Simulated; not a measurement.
Species: In14+. Configuration: [Ar] 3d10 4s2 4p4 4f1 (not the ground configuration).

Calculated with a radial shooting solver on a logarithmic mesh with Libxc functionals: scalar-relativistic Kohn-Sham, XLYP, spin-polarised, spherical densities, finite nucleus; open shells are filled with parallel spins first (spin-orbit coupling, left out, can overturn this in heavy ions); Fermi nuclear charge, rms radius 4.6156 fm.

Energy parts (eV):
total: -158057.963
kinetic: 164841.207
electron-nucleus: -370402.080
Hartree: 51558.901
exchange-correlation: -4055.992

Orbitals (lengths in bohr, moments of r in powers of bohr; r(max) is where P^2 peaks):
| orbital | occ. | eigenvalue (eV) | r(max) |
|---|---|---|---|
| 1s up | 1 | -28100.13 | 0.01922 |
| 1s down | 1 | -28099.42 | 0.01922 |
| 2s up | 1 | -4494.510 | 0.1086 |
| 2s down | 1 | -4494.111 | 0.1086 |
| 2p up | 3 | -4069.978 | 0.08687 |
| 2p down | 3 | -4069.333 | 0.08688 |
| 3s up | 1 | -1111.644 | 0.3144 |
| 3s down | 1 | -1110.554 | 0.3144 |
| 3p up | 3 | -972.4976 | 0.3074 |
| 3p down | 3 | -971.3083 | 0.3074 |
| 3d up | 5 | -757.8523 | 0.2560 |
| 3d down | 5 | -756.7271 | 0.2560 |
| 4s up | 1 | -409.6885 | 0.7365 |
| 4s down | 1 | -403.9459 | 0.7349 |
| 4p up | 3 | -363.0882 | 0.7652 |
| 4p down | 1 | -357.3981 | 0.7640 |
| 4d up | 0 | -292.3073 | 0.8034 |
| 4d down | 0 | -286.9384 | 0.8030 |
| 4f up | 1 | -217.6772 | 0.7960 |
| 4f down | 0 | -212.8773 | 0.7958 |
| 5s up | 0 | -208.4030 | 1.442 |
| 5s down | 0 | -206.9950 | 1.456 |

The highest occupied level is 4f up at -217.68 eV. The configuration is held as typed, so some empty levels lie below it. The electron density at the nucleus is 1.798e+05 e/bohr^3 (large components only). The density falls to 0.001 e/bohr^3 at r = 1.99 bohr. Summed over all electrons, <r^2> = 7.734 bohr^2, which gives a Langevin (diamagnetic) susceptibility term of -6.13 x 10^-6 cm^3/mol. The spin density at the nucleus is -4.209 e/bohr^3 (1s -2.476, 2s 0.542, 3s -0.755, 4s -1.520). Spin moment in Bohr magnetons: 3.

Time and hardware: the run behind this needed 0.28 s of wall time on one thread (processor not recorded).
